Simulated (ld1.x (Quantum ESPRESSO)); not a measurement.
Logarithmic derivatives: Cm (Z = 96), TM

ld1.x (Quantum ESPRESSO) 7.5 input, shortened:

```
&input
   title='Cm', zed=96., rel=1, dft='REVPBE', iswitch=3,
   config='[Rn] 5f7 6d1 7s1.75 7p0'
 /
 &inputp
   pseudotype=2, tm=.true., lloc=2,
   nlcc=.false.
 /
3
6S  1  0   2.00   0.00  1.40  1.40  0.0
6P  2  1   6.00   0.00  2.50  2.50  0.0
6D  3  2   1.00   0.00  2.45  2.45  0.0
 &test
   configts(1)='6s2 6p6 6d1 7s1.75 7p0'
 /
```

Occupied shells without a wave of their own: 7s. They enter only through the test configuration that unscreens the potential.

The phase is arctan(r·u′/u) with u = r·R(r), unwrapped; energies in Ry, scanned from -6 to 5 Ry. A pole is an energy at which the radial function vanishes at the test radius. The pseudo phase is shifted by a multiple of π to meet the all-electron one at the reference energy, and phase errors are pseudo minus all-electron; the curves can meet again beyond the range given. Levels narrower than the energy grid can be missing from the lists of poles.

Question: For each channel, where are the poles, and over which energies does the pseudopotential scatter like the atom?

Answer:

| channel | radius (bohr) | reference energy (Ry) | poles, all-electron | poles, pseudo | unbroken range about the reference energy with phases within 0.05 rad | phase error 1 Ry above the reference energy (rad) |
| --- | --- | --- | --- | --- | --- | --- |
| s | 2.70 | -4.23 | -4.14, 3.38 | -4.14, 1.45 | below -0.9 | -0.001 |
| p | 2.70 | -2.02 | -1.65 | -1.65, 4.72 | below 0.6 | -0.004 |
| d | 2.70 | -0.24 | 1.19 | 1.17 | below 3.2 | -0.003 |

The potential misses its own reference levels by up to 0.5 eV.

Phases in the d channel:

```
E (Ry)  all-electron  pseudo
 -6.00         1.412   1.412
 -5.48         1.404   1.404
 -4.96         1.394   1.394
 -4.44         1.383   1.382
 -3.92         1.368   1.368
 -3.40         1.349   1.349
 -2.88         1.324   1.324
 -2.36         1.289   1.288
 -1.84         1.232   1.231
 -1.32         1.124   1.123
 -0.80         0.835   0.834
 -0.28        -0.326  -0.326
  0.24        -1.246  -1.247
  0.76        -1.480  -1.483
  1.28        -1.585  -1.589
  1.80        -1.655  -1.662
  2.32        -1.718  -1.730
  2.84        -1.790  -1.816
  3.36        -1.898  -1.959
  3.88        -2.113  -2.318
  4.40        -2.734  -3.425
  4.92        -3.847  -4.209
```

Cost: the run behind this took 3.2 s of wall time on one thread (processor not recorded).
